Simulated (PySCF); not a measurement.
Start geometry of `F[c-]12->[Hf+]345([Cl])([Cl])([Cl])<-[cH]([cH]->3[cH]->41)[cH]->52` (Hf(C5H4F)Cl3) from GFN2-xTB (Å):
```
atom  x, y, z in Å
Hf1    0.065   -0.092   -1.296
C2     0.435   -1.066    0.784
F3     0.921   -2.300    0.649
C4     1.301    0.148    0.786
C5     0.250    1.184    0.797
C6    -1.053    0.664    0.827
C7    -0.901   -0.772    0.798
H8     2.321    0.230    0.888
H9     0.494    2.263    1.035
H10   -1.968    1.193    1.012
H11   -1.751   -1.498    0.935
Cl12   1.990   -0.043   -2.389
Cl13  -1.058    1.749   -2.413
Cl14  -1.065   -1.702   -2.370
```

**Question.** What comes out of this run: PBE0-D3(BJ)/def2-SVP geometry optimisation, gas phase, def2 core potentials past Kr in PySCF?

**Answer.** 
```
atom  x, y, z in Å
Hf1    0.069    0.059   -1.360
C2     0.404   -1.095    0.881
F3     0.915   -2.311    0.906
C4     1.153    0.099    0.904
C5     0.217    1.165    0.843
C6    -1.084    0.614    0.759
C7    -0.971   -0.801    0.762
H8     2.236    0.173    0.977
H9     0.462    2.227    0.842
H10   -2.013    1.177    0.681
H11   -1.777   -1.530    0.704
Cl12   2.286    0.048   -2.149
Cl13  -0.952    1.932   -2.347
Cl14  -0.965   -1.801   -2.360
```

The energy falls by 127.1 kJ/mol over 12 energy and gradient evaluations, the largest force component goes from 0.1355 to 3.6e-04 Eh/bohr, and the atoms move by 0.151 Å rms after alignment. The bond that changes most is Hf1–C2 (ends: hafnium bonded to 5 C and 3 Cl; carbon bonded to 2 C, F and Hf), which lengthens by 0.217 Å. Bonds longer at the end by more than 0.005 Å: 10 of 18; shorter: 8. Among the angles that change most is Hf1–C5–H9, from 133.7° to 116.7°. Among the dihedrals that turn most is H9–C5–C6–Hf1, from 133° to 111°. Rotational constants go from 837.4, 642.2, 597.4 to 788.0, 595.2, 571.3 MHz. The orientation of the end geometry is arbitrary; only internal coordinates are fixed.

The run used 190 basis functions and 87 SCF cycles in all. On one thread of an AMD EPYC, no GPU, shared host with 64 logical CPUs at a one-minute load of 60, this took 8.1 min of wall time and 0.91 GiB of memory at its peak.

Not checked by PBE0-D3(BJ)/def2-SVP frequencies.
